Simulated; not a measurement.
Minus the highest occupied eigenvalue as an estimate of the ionisation energy, Pb40+ to Pb59+. The LB94 potential has the -1/r tail that LDA and GGA lack but no energy functional. Method: Dirac Kohn-Sham, LB94 model potential, spin-unpolarised, spherical densities, finite nucleus; open shells fill j = l - 1/2 first; Fermi nuclear charge, rms radius 5.5012 fm; computed with a radial shooting solver on a logarithmic mesh with Libxc functionals.

species      configuration   HOMO  -e(HOMO) (eV)  <r> (bohr)  IE, NIST (eV)       kind
Pb40+             [Kr] 4d6  4d5/2         1941.8       0.373           1945     theory
Pb41+             [Kr] 4d5  4d5/2         2003.9       0.371           2004     theory
Pb42+             [Kr] 4d4  4d3/2         2099.7       0.361           2101     theory
Pb43+             [Kr] 4d3  4d3/2         2164.1       0.359           2163     theory
Pb44+             [Kr] 4d2  4d3/2         2229.2       0.356           2230     theory
Pb45+             [Kr] 4d1  4d3/2         2294.9       0.354           2292     theory
Pb46+                 [Kr]  4p3/2         2546.5       0.365           2543     theory
Pb47+    [Ar] 3d10 4s2 4p5  4p3/2         2611.1       0.363           2605     theory
Pb48+    [Ar] 3d10 4s2 4p4  4p3/2         2676.2       0.361           2671     theory
Pb49+    [Ar] 3d10 4s2 4p3  4p3/2         2741.9       0.359           2735     theory
Pb50+    [Ar] 3d10 4s2 4p2  4p1/2         2982.3       0.335           2965     theory
Pb51+    [Ar] 3d10 4s2 4p1  4p1/2         3053.0       0.333           3036     theory
Pb52+        [Ar] 3d10 4s2  4s1/2         3238.3       0.337           3211     theory
Pb53+        [Ar] 3d10 4s1  4s1/2         3309.6       0.335           3282  semi-emp.
Pb54+            [Ar] 3d10  3d5/2         5391.6       0.157           5414     theory
Pb55+             [Ar] 3d9  3d5/2         5538.8       0.155           5555     theory
Pb56+             [Ar] 3d8  3d5/2         5687.5       0.154           5703     theory
Pb57+             [Ar] 3d7  3d5/2         5837.7       0.153           5862     theory
Pb58+             [Ar] 3d6  3d5/2         5989.4       0.152           6015     theory
Pb59+             [Ar] 3d5  3d5/2         6142.5       0.151           6162     theory

Reference values: NIST Atomic Spectra Database (exp. = measured, semi-emp. = semi-empirical, theory = theoretical value adopted there). Spin polarisation and multiplet splitting are left out.

Beside tabulated values, note that spin-unpolarised runs miss the spin-polarisation part of the exchange energy of open shells.

Cost: 20 timed runs behind this took 0.05 to 0.08 s of wall time each (median 0.06 s), on one thread (processor not recorded).
